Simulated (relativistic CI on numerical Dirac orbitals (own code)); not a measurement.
**Forbidden lines of Cn LVIII**

These numbers are calculated, not measured: Dirac-Coulomb-Breit CI, KLI orbitals optimised for each configuration, model QED (radiative potential, 1s self-energy scaled to tabulated hydrogen-like ionisation energies up to Z = 110 and extrapolated), unscaled Slater integrals (own radial code, finite nucleus).

Configurations in the expansion (outside the closed core [Ar] 3d10): 4s2 4p6 4d10 4f9, 4s2 4p6 4d9 4f10, 4s2 4p6 4d8 4f11, 4s2 4p6 4d10 4f8 5s, 4s2 4p5 4d10 4f10, 4s2 4p6 4d10 4f7 5s2, 4s2 4p6 4d10 4f8 5p, 4s2 4p6 4d10 4f8 5d, 4s 4p6 4d10 4f10, 4p6 4d10 4f11, 4s 4p5 4d10 4f11, 4p6 4d10 4f9 5s2. Levels of other configurations are missing.

| λ vac (Å) | Lower | Upper | Type | A (s⁻¹) | log gf |
| --- | --- | --- | --- | --- | --- |
| 215.93 | 4s2 4p6 4d10 4f9 4F°_9/2 [2] | 4s2 4p6 4d10 4f9 4G°_9/2 [34] | M1 | 2.27e+04 | -5.80 |
| 221.19 | 4s2 4p6 4d10 4f9 4F°_9/2 [2] | 4s2 4p6 4d10 4f9 2H°_11/2 [32] | M1 | 3.08e+04 | -5.57 |
| 223.98 | 4s2 4p6 4d10 4f9 4I°_15/2 [1] | 4s2 4p6 4d10 4f9 2I°_13/2 [29] | M1 | 5.63e+04 | -5.23 |
| 225.17 | 4s2 4p6 4d10 4f9 4G°_11/2 [3] | 4s2 4p6 4d10 4f9 4G°_9/2 [34] | M1 | 1.20e+05 | -5.04 |
| 228.69 | 4s2 4p6 4d10 4f9 4G°_11/2 [3] | 4s2 4p6 4d10 4f9 2I°_13/2 [33] | M1 | 2.71e+04 | -5.53 |
| 230.89 | 4s2 4p6 4d10 4f9 4G°_11/2 [3] | 4s2 4p6 4d10 4f9 2H°_11/2 [32] | M1 | 1.45e+04 | -5.86 |
| 251.45 | 4s2 4p6 4d10 4f9 4F°_9/2 [2] | 4s2 4p6 4d10 4f9 2H°_11/2 [28] | M1 | 1.74e+04 | -5.70 |
| 253.88 | 4s2 4p6 4d10 4f9 4F°_9/2 [2] | 4s2 4p6 4d10 4f9 4G°_7/2 [27] | M1 | 3.12e+04 | -5.62 |
| 259.39 | 4s2 4p6 4d10 4f9 4G°_11/2 [3] | 4s2 4p6 4d10 4f9 2I°_13/2 [29] | M1 | 1.38e+05 | -4.71 |
| 260.98 | 4s2 4p6 4d10 4f9 4I°_15/2 [1] | 4s2 4p6 4d10 4f9 4H°_13/2 [17] | M1 | 1.61e+05 | -4.64 |
| 264.06 | 4s2 4p6 4d10 4f9 4G°_11/2 [3] | 4s2 4p6 4d10 4f9 2H°_11/2 [28] | M1 | 3.44e+04 | -5.37 |
| 278.22 | 4s2 4p6 4d10 4f9 2F°_7/2 [6] | 4s2 4p6 4d10 4f9 2H°_9/2 [36] | M1 | 3.12e+04 | -5.44 |
| 282.12 | 4s2 4p6 4d10 4f9 4G°_11/2 [3] | 4s2 4p6 4d10 4f9 2H°_9/2 [24] | M1 | 3.89e+04 | -5.33 |
| 282.53 | 4s2 4p6 4d10 4f9 2D°_5/2 [5] | 4s2 4p6 4d10 4f9 2G°_7/2 [31] | M1 | 4.32e+04 | -5.38 |
| 286.42 | 4s2 4p6 4d10 4f9 4F°_9/2 [2] | 4s2 4p6 4d10 4f9 2H°_9/2 [19] | M1 | 3.79e+05 | -4.33 |
| 288.00 | 4s2 4p6 4d10 4f9 2P°_3/2 [4] | 4s2 4p6 4d10 4f9 2D°_3/2 [25] | M1 | 3.77e+04 | -5.73 |
| 289.10 | 4s2 4p6 4d10 4f9 4F°_9/2 [2] | 4s2 4p6 4d10 4f9 2I°_11/2 [18] | M1 | 3.98e+04 | -5.22 |
| 290.03 | 4s2 4p6 4d10 4f9 4I°_15/2 [1] | 4s2 4p6 4d10 4f9 4K°_17/2 [12] | M1 | 1.66e+05 | -4.42 |
| 293.17 | 4s2 4p6 4d10 4f9 2F°_7/2 [6] | 4s2 4p6 4d10 4f9 4G°_9/2 [34] | M1 | 1.80e+05 | -4.63 |
| 302.90 | 4s2 4p6 4d10 4f9 4G°_11/2 [3] | 4s2 4p6 4d10 4f9 2H°_9/2 [19] | M1 | 1.67e+05 | -4.64 |
| 305.34 | 4s2 4p6 4d10 4f9 2P°_3/2 [4] | 4s2 4p6 4d10 4f9 4P°_3/2 [21] | M1 | 4.28e+05 | -4.62 |
| 305.90 | 4s2 4p6 4d10 4f9 4G°_11/2 [3] | 4s2 4p6 4d10 4f9 2I°_11/2 [18] | M1 | 4.85e+05 | -4.09 |
| 307.33 | 4s2 4p6 4d10 4f9 2F°_7/2 [6] | 4s2 4p6 4d10 4f9 2G°_7/2 [31] | M1 | 2.88e+05 | -4.49 |
| 310.34 | 4s2 4p6 4d10 4f9 4G°_11/2 [3] | 4s2 4p6 4d10 4f9 4H°_13/2 [17] | M1 | 3.14e+04 | -5.20 |
| 325.96 | 4s2 4p6 4d10 4f9 4I°_15/2 [1] | 4s2 4p6 4d10 4f9 6H°_15/2 [8] | M1 | 7.14e+05 | -3.74 |
| 332.84 | 4s2 4p6 4d10 4f9 2D°_5/2 [5] | 4s2 4p6 4d10 4f9 4G°_7/2 [27] | M1 | 1.99e+05 | -4.58 |
| 335.95 | 4s2 4p6 4d10 4f9 4I°_15/2 [1] | 4s2 4p6 4d10 4f9 6H°_13/2 [7] | M1 | 8.19e+05 | -3.71 |
| 336.52 | 4s2 4p6 4d10 4f9 4F°_9/2 [2] | 4s2 4p6 4d10 4f9 6F°_9/2 [11] | M1 | 2.13e+05 | -4.44 |
| 343.16 | 4s2 4p6 4d10 4f9 4F°_9/2 [2] | 4s2 4p6 4d10 4f9 4F°_7/2 [10] | M1 | 8.46e+05 | -3.92 |
| 344.39 | 4s2 4p6 4d10 4f9 2D°_5/2 [5] | 4s2 4p6 4d10 4f9 2F°_5/2 [26] | M1 | 7.07e+04 | -5.12 |
| 347.94 | 4s2 4p6 4d10 4f9 2P°_3/2 [4] | 4s2 4p6 4d10 4f9 4D°_5/2 [16] | M1 | 4.50e+05 | -4.31 |
| 348.97 | 4s2 4p6 4d10 4f9 4F°_9/2 [2] | 4s2 4p6 4d10 4f9 6F°_11/2 [9] | M1 | 2.70e+05 | -4.23 |
| 357.97 | 4s2 4p6 4d10 4f9 2P°_3/2 [4] | 4s2 4p6 4d10 4f9 4D°_1/2 [15] | M1 | 7.77e+05 | -4.53 |
| 359.50 | 4s2 4p6 4d10 4f9 4G°_11/2 [3] | 4s2 4p6 4d10 4f9 6F°_9/2 [11] | M1 | 5.92e+05 | -3.94 |
| 367.80 | 4s2 4p6 4d10 4f9 2F°_7/2 [6] | 4s2 4p6 4d10 4f9 4G°_7/2 [27] | M1 | 1.88e+05 | -4.52 |
| 371.43 | 4s2 4p6 4d10 4f9 2D°_5/2 [5] | 4s2 4p6 4d10 4f9 4P°_3/2 [21] | M1 | 1.96e+05 | -4.79 |
| 373.75 | 4s2 4p6 4d10 4f9 4G°_11/2 [3] | 4s2 4p6 4d10 4f9 6F°_11/2 [9] | M1 | 1.29e+05 | -4.49 |
| 375.99 | 4s2 4p6 4d10 4f9 2D°_5/2 [5] | 4s2 4p6 4d10 4f9 4G°_5/2 [20] | M1 | 5.18e+05 | -4.18 |
| 397.71 | 4s2 4p6 4d10 4f9 2F°_7/2 [6] | 4s2 4p6 4d10 4f9 2F°_7/2 [23] | M1 | 6.98e+04 | -4.88 |
| 421.22 | 4s2 4p6 4d10 4f9 2F°_7/2 [6] | 4s2 4p6 4d10 4f9 4G°_5/2 [20] | M1 | 1.44e+05 | -4.64 |
| 422.46 | 4s2 4p6 4d10 4f9 4G°_11/2 [3] | 4s2 4p6 4d10 4f9 6H°_13/2 [7] | M1 | 7.63e+04 | -4.54 |
| 440.28 | 4s2 4p6 4d10 4f9 2F°_7/2 [6] | 4s2 4p6 4d10 4f9 2H°_9/2 [19] | M1 | 2.22e+04 | -5.19 |
| 498.57 | 4s2 4p6 4d10 4f9 2F°_7/2 [6] | 4s2 4p6 4d10 4f9 4D°_5/2 [16] | M1 | 7.67e+04 | -4.77 |
| 505.16 | 4s2 4p6 4d10 4f9 2D°_5/2 [5] | 4s2 4p6 4d10 4f9 4F°_7/2 [10] | M1 | 2.30e+04 | -5.15 |
| 570.94 | 4s2 4p6 4d10 4f9 2F°_7/2 [6] | 4s2 4p6 4d10 4f9 6F°_9/2 [11] | M1 | 4.26e+04 | -4.68 |

Terms are leading LS components. Brackets give the number of a level in order of energy, since labels repeat. The list gives strong lines, with weight on those to low levels, among the lowest 400 of 9660 levels, so that lines to higher ones, which can be the strongest, are missing. Levels whose partners in the same complex of configurations lie outside the list can be far off, and so can their lines. Rates are taken at the computed energies, electric ones in the length gauge.

At this charge energies of transitions that change n are usually good to better than 1 %, and those within a shell (Δn = 0) to a few per cent.

LS names give the leading component of a level, which can be under half, so a name can repeat, a term be missing and a line seem to break the LS rules.

Timing: the run behind this took 23 s of wall time on one thread (processor not recorded).
